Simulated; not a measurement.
Q: The americium ion Am51+, configuration [Kr] 4d8. All-electron calculation, non-relativistic Kohn-Sham, PBE, spin-polarised, spherical densities, point nucleus; open shells are filled with parallel spins first (spin-orbit coupling, left out, can overturn this in heavy ions); relativity is left out, which matters for an element this heavy. Program: a radial shooting solver on a logarithmic mesh with Libxc functionals. Some entries of the table are withheld. Estimate them.

orbital,occ.,eigenvalue (eV),<r> (bohr),<1/r> (bohr^-1)
1s up,1,-109908.9,0.01591,94.44
1s down,1,-109908.9,0.01591,94.44
2s up,1,-21274.21,0.06651,22.43
2s down,1,-21270.80,0.06651,22.43
2p up,3,-20685.30,0.05606,22.47
2p down,3,-20682.66,0.05606,22.48
3s up,1,-7225.958,0.1632,8.977
3s down,1,-7224.156,0.1632,8.980
3p up,3,-6945.685,0.1545,8.937
3p down,3,-6943.951,0.1545,8.938
3d up,5,-6428.239,0.1337,8.865
3d down,5,-6425.732,0.1337,8.864
4s up,1,-3367.310,0.3216,4.479
4s down,1,-3361.312,0.3218,4.475
4p up,3,-3237.297,0.3171,(1)
4p down,3,-3231.185,0.3172,(2)
4d up,5,(3),0.3043,4.330
4d down,3,(4),0.3044,4.328

A: 
(1) 4p up <1/r> (bohr^-1): 4.429
(2) 4p down <1/r> (bohr^-1): 4.425
(3) 4d up eigenvalue (eV): -3003.488
(4) 4d down eigenvalue (eV): -2997.107

Run time: the calculation behind this needed 0.14 s (wall time) on one thread (processor not recorded).
